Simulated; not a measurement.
## One arrangement of a pair

The pair of C$_{2}$H$_{2}$ (SMILES C#C, atoms 1–4) and SiNH$_{5}$ (SMILES [SiH3]N, atoms 5–11), both closed shells, in one local arrangement (a lower one may exist), relaxed at PBE0-D4/def2-TZVP:

C1  (-0.479, 0.301, -2.235)
C2  (0.695, 0.068, -2.202)
H3  (-1.522, 0.517, -2.264)
H4  (1.741, -0.134, -2.166)
Si5  (0.033, 0.504, 1.477)
N6  (-0.028, -1.129, 0.943)
H7  (0.081, 0.467, 2.963)
H8  (1.256, 1.166, 0.952)
H9  (-1.126, 1.360, 1.081)
H10  (-0.123, -1.315, -0.044)
H11  (-0.527, -1.806, 1.495)
(Å)

Program: an electronic-structure code. Basis: def2-TZVPPD, with def2-QZVPPD for the basis limit. Cores are frozen in the correlated methods. B3LYP uses VWN-RPA correlation. Extrapolation: Hartree–Fock as exp(−7.88 √X), correlation as X^−2.97. Interaction energies count from these two fragments, frozen as in the pair, with the counterpoise correction; negative means bound.

(1) What is the interaction energy by CCSD(T) at an estimated basis limit (MP2 extrapolated from triple and quadruple zeta, plus CCSD(T) − MP2 in triple zeta)? (Judge from chemistry; the value comes from the calculation.)

(2) Which atoms make the shortest contact between the fragments?

T1 diagnostic: at most 0.014.

Results:

(1) Computed: -10.6 kJ/mol. Hartree–Fock alone gives 0.3 kJ/mol at the basis limit, so without correlation the pair would not bind at this distance. It counts from the two fragments frozen as in the pair.

The same quantity by other methods in triple zeta, and each one's difference from that estimate:
| method | E_int (kJ/mol) | difference |
| --- | --- | --- |
| PBE-D4 | -12.2 | -1.6 |
| revPBE-D4 | -11.3 | -0.7 |
| BLYP-D4 | -10.8 | -0.2 |
| r2SCAN-D4 | -11.4 | -0.8 |
| B97M-V | -11.3 | -0.7 |
| PBE0-D4 | -11.7 | -1.1 |
| B3LYP-D4 | -11.3 | -0.7 |
| HSE06-D4 | -11.6 | -1.0 |
| wB97X-V | -10.8 | -0.2 |
| wB97M-V | -11.0 | -0.4 |
| B2PLYP | -5.3 | 5.3 |
| HF | 0.4 | 11.0 |
| MP2 | -10.3 | 0.3 |
| CCSD | -7.7 | 3.0 |
| CCSD(T) | -9.2 | 1.4 |
Differences are method less estimate.

(2) C2 and H10, 2.69 Å apart.

Basis-set superposition shift (counterpoise-corrected less uncorrected): CCSD(T) 2.2; MP2 2.3; HF 0.3; PBE0-D4 0.3; wB97M-V 0.4 kJ/mol.

For scale, one of the runs: CCSD(T)/def2-TZVPPD, 278 basis functions, launched by `dft run in.yaml --threads 4 --pin off --events-out ev --progress --plain --max-ram 9574MiB`. Time: 99 s of wall clock on 4 CPU threads of an Arm Neoverse V2; the host was shared. Peak host memory: 7.6 GiB.
